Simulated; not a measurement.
**Counterpoise correction, worked out**

The pair of C₂H₇N (SMILES CNC, atoms 1–10) and AlSi₂H₇O₃ (SMILES [SiH3]O[Al](O)O[SiH3], atoms 11–23), both closed shells, in one local arrangement (a lower one may exist), relaxed at PBE0-D4/def2-TZVP:

```
23
angstrom
C -0.6765 -0.5576 -1.3649
N 0.4329 -0.1011 -2.1381
C 0.1901 1.1533 -2.8106
H -0.4102 -1.4338 -0.7727
H -1.5183 -0.8336 -2.0071
H -1.1180 0.2394 -0.7022
H 1.2632 -0.0388 -1.5649
H -0.6124 1.0295 -3.5432
H 1.0865 1.4637 -3.3493
H -0.1038 1.9690 -2.1280
Si 2.5827 1.2174 0.8558
O 1.0171 0.8387 0.9955
Al -0.5459 0.3262 1.3545
O -1.8018 1.4390 1.5594
O -0.7961 -1.2497 1.8681
Si -1.4785 -2.6282 2.3780
H 2.7702 2.6919 0.9081
H 3.0974 0.7300 -0.4571
H 3.3870 0.5901 1.9373
H -1.6963 2.3710 1.3788
H -0.5750 -3.3158 3.3382
H -2.7812 -2.3694 3.0475
H -1.7132 -3.5310 1.2171
```

Computed with an electronic-structure code (basis: def2-TZVPPD); correlated methods freeze the cores.

MP2 total energies in eV:

| system | geometry | basis functions | energy |
| --- | --- | --- | --- |
| pair | pair | all | -32239.82364 |
| C₂H₇N | as in the pair | all (partner as ghosts) | -3670.14799 |
| AlSi₂H₇O₃ | as in the pair | all (partner as ghosts) | -28569.46129 |
| C₂H₇N | as in the pair | its own | -3670.12349 |
| AlSi₂H₇O₃ | as in the pair | its own | -28569.41554 |
| C₂H₇N | free (PBE0-D4 minimum) | its own | -3670.16239 |
| AlSi₂H₇O₃ | free (PBE0-D4 minimum) | its own | -28569.46827 |

(1) Work out the interaction energy with and without the counterpoise correction, the superposition error, and the binding energy from the relaxed fragments.

T1 diagnostic: at most 0.013.

Answers

(1) Without correction: -32239.82364 − (-3670.12349) − (-28569.41554) = -0.28461 eV.
With correction (each fragment in the whole basis): -32239.82364 − (-3670.14799) − (-28569.46129) = -0.21436 eV = -4.94 kcal/mol.
The superposition error is the difference, 0.07025 eV, 25 % of the uncorrected value: each fragment borrows its partner's functions.
Deformation from the free shapes: 0.03890 eV for C₂H₇N and 0.05273 eV for AlSi₂H₇O₃.
Binding energy from relaxed fragments: -0.21436 + 0.03890 + 0.05273 = -0.12273 eV = -2.83 kcal/mol (electronic, without zero-point energy; negative means bound). For comparison, the corrected interaction energy by CCSD(T) at an estimated basis limit (MP2 extrapolated from triple and quadruple zeta, plus CCSD(T) − MP2 in triple zeta) is -0.266 eV.

For scale, one of the runs: CCSD(T)/def2-TZVPPD, 613 basis functions, launched by `dft run in.yaml --threads 11 --pin off --events-out ev --progress --plain --max-ram 174080MiB --backend cuda --devices 0, --max-vram 75GiB`. Time: 52 s of wall clock on 11 CPU threads of an AMD EPYC 7R13 and one NVIDIA H100; the host was shared. Peak host memory: 1.8 GiB.
